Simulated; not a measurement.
Results of a calculation; reference values are marked as such.
Lr I, 103 electrons, occupied as [Rn] 5f14 7s2 7p1.

Code: a radial shooting solver on a logarithmic mesh with Libxc functionals. Model: Dirac Kohn-Sham, BLYP, spin-unpolarised, spherical densities, point nucleus; open shells are shared between the two j in proportion to 2j + 1.

Energy parts (eV):
part                       energy
total                 -1028237.78
kinetic                1367621.45
electron-nucleus      -2755828.09
Hartree                 376212.01
exchange-correlation    -16243.16

Orbitals (lengths in bohr, moments of r in powers of bohr):
| orbital | occ. | eigenvalue (eV) | <1/r> |
|---|---|---|---|
| 1s1/2 | 2 | -153861.8 | 154.8 |
| 2s1/2 | 2 | -30057.70 | 40.22 |
| 2p1/2 | 2 | -29059.45 | 39.97 |
| 2p3/2 | 4 | -22211.62 | 26.01 |
| 3s1/2 | 2 | -7848.074 | 14.34 |
| 3p1/2 | 2 | -7399.711 | 14.19 |
| 3p3/2 | 4 | -5775.425 | 10.47 |
| 3d3/2 | 4 | -5109.034 | 10.38 |
| 3d5/2 | 6 | -4805.535 | 9.735 |
| 4s1/2 | 2 | -2126.022 | 6.131 |
| 4p1/2 | 2 | -1918.620 | 6.001 |
| 4p3/2 | 4 | -1471.838 | 4.731 |
| 4d3/2 | 4 | -1156.402 | 4.561 |
| 4d5/2 | 6 | -1078.816 | 4.333 |
| 4f5/2 | 6 | -663.1283 | 4.103 |
| 4f7/2 | 8 | -641.2000 | 4.017 |
| 5s1/2 | 2 | -498.9416 | 2.795 |
| 5p1/2 | 2 | -412.2506 | 2.675 |
| 5p3/2 | 4 | -293.4262 | 2.183 |
| 5d3/2 | 4 | -169.6553 | 1.965 |
| 5d5/2 | 6 | -152.3281 | 1.871 |
| 6s1/2 | 2 | -72.8093 | 1.159 |
| 6p1/2 | 2 | -46.5490 | 1.030 |
| 6p3/2 | 4 | -28.0694 | 0.8134 |
| 5f5/2 | 6 | -15.1237 | 1.366 |
| 5f7/2 | 8 | -12.4728 | 1.321 |
| 7s1/2 | 2 | -6.4468 | 0.3804 |
| 7p1/2 | 0.333333 | -2.5898 | 0.2834 |
| 7p3/2 | 0.666667 | -1.5124 | 0.2207 |

The highest occupied level is 7p3/2 at -1.512 eV. The density falls to 0.001 e/bohr^3 at r = 5.22 bohr. For comparison, the ionisation energy in NIST's Atomic Spectra Database is 4.96 eV (measured). In exact Kohn-Sham theory the highest level is minus the ionisation energy, but local and semilocal functionals leave it too shallow, through self-interaction and a potential that decays too fast; potentials with the right tail come closer. Summed over all electrons, <r^2> = 104.8 bohr^2, which gives a Langevin (diamagnetic) susceptibility term of -83 x 10^-6 cm^3/mol.

Beside tabulated values, note that spin-unpolarised runs miss the spin-polarisation part of the exchange energy of open shells.

Time and hardware: the run behind this needed 0.26 s (wall time) on one thread (processor not recorded).
